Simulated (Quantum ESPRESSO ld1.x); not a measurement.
Species: a nucleus of charge 99.6 with 99 electrons. Configuration: [Rn] 5f11 7s2. Calculated with ld1.x of Quantum ESPRESSO 7.5: Dirac Kohn-Sham, relativistic LDA (MacDonald-Vosko exchange, VWN5 correlation), spin-unpolarised, spherical densities, point nucleus; open shells are shared between the two j in proportion to 2j + 1.

Unscreened Slater integrals over Kohn-Sham orbitals (cm^-1). Large and small components are both included.

\begin{tabular}{lr}
integral & value \\ \hline
F0(7s1/2,7s1/2) & 56995 \\
F0(7s1/2,5f7/2) & 72304 \\
G3(7s1/2,5f7/2) & 3966.0 \\
F0(7s1/2,5f5/2) & 72507 \\
G3(7s1/2,5f5/2) & 3664.9 \\
F0(7s1/2,6p3/2) & 69598 \\
G1(7s1/2,6p3/2) & 9034.9 \\
F0(5f7/2,5f7/2) & 178860 \\
F2(5f7/2,5f7/2) & 87566 \\
F4(5f7/2,5f7/2) & 56875 \\
F6(5f7/2,5f7/2) & 41668 \\
F0(5f7/2,5f5/2) & 181860 \\
F2(5f7/2,5f5/2) & 89181 \\
F4(5f7/2,5f5/2) & 57983 \\
G2(5f7/2,5f5/2) & 89030 \\
G4(5f7/2,5f5/2) & 57904 \\
G6(5f7/2,5f5/2) & 42448 \\
F0(5f7/2,6p3/2) & 135240 \\
F2(5f7/2,6p3/2) & 56883 \\
G2(5f7/2,6p3/2) & 35591 \\
G4(5f7/2,6p3/2) & 26290 \\
F0(5f5/2,5f5/2) & 185000 \\
F2(5f5/2,5f5/2) & 90957 \\
F4(5f5/2,5f5/2) & 59219 \\
F0(5f5/2,6p3/2) & 136450 \\
F2(5f5/2,6p3/2) & 56274 \\
G2(5f5/2,6p3/2) & 33817 \\
G4(5f5/2,6p3/2) & 25199 \\
F0(6p3/2,6p3/2) & 117770 \\
F2(6p3/2,6p3/2) & 64025 \\
\end{tabular}

The run behind this took 0.93 s of wall time on one thread of Intel Xeon at 2.6 GHz. The host was shared, so the time is rough.
